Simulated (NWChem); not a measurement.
|  | SMILES | formula | geometry optimised at |
|---|---|---|---|
| A | [OH][SnH]([OH])[Br] | SnH3O2Br | PBE0/def2-SVP |
| B | I[TeH] | HTeI | PBE0/def2-SVP |
| C | [CH3][Zn][NH2] | CH5NZn | PBE0/def2-SVP |
| D | [CH3][Be][NH2] | CH5BeN | PBE0/def2-SVP |

Rank by vertical ionisation energy (ΔSCF), lowest first, as NWChem gives it at PBE/def2-SVP; def2 core potentials past Kr. Flexible species stand in one conformer each, which need not be the lowest.

B (8.29 eV), C (8.56 eV), D (9.53 eV), A (9.97 eV)
